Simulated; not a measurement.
Results of a calculation; reference values are marked as such.
Q: These are the eigenvalues of the occupied orbitals of an atom or ion with whole-number occupations (hartree). Code: a radial shooting solver on a logarithmic mesh with Libxc functionals. Model: non-relativistic Kohn-Sham, PBE, spin-polarised, spherical densities, point nucleus.

| orbital | eigenvalue |
|---|---|
| 1s down | -4493.388 |
| 1s up | -4493.387 |
| 2s up | -803.9774 |
| 2s down | -803.9727 |
| 2p up | -780.6833 |
| 2p down | -780.6807 |
| 3s up | -217.6245 |
| 3s down | -217.5671 |
| 3p up | -205.9961 |
| 3p down | -205.9431 |
| 3d up | -184.2633 |
| 3d down | -184.2240 |
| 4s up | -66.07876 |
| 4s down | -66.05700 |
| 4p up | -60.52887 |
| 4p down | -60.50570 |
| 4d up | -50.13616 |
| 4d down | -50.10859 |
| 4f up | -35.61653 |
| 4f down | -35.57295 |
| 5s up | -23.29021 |
| 5s down | -23.11984 |
| 5p up | -20.96283 |
| 5p down | -20.78935 |
| 5d up | -16.77512 |
| 5d down | -16.59700 |
| 5f up | -11.52242 |
| 6s up | -10.86602 |
| 6s down | -10.75278 |

Which element is it, and in what charge state? The configuration may be excited. Open shells, if any, are filled with parallel spins first.

A: Z = 101, mendelevium, charge +16: Md16+ in [Hg] 5f5. The list shows which subshells hold electrons but not how many an open one holds; the 1s level, -4493.4 hartree, gives Z - s = 94.8 by -(Z - s)^2/2, which with screening narrows Z to a few neighbours, and the depths of the outer levels then fix element, charge and occupations together.

Cost: the calculation behind this took 0.27 s (wall time) on one thread (processor not recorded).
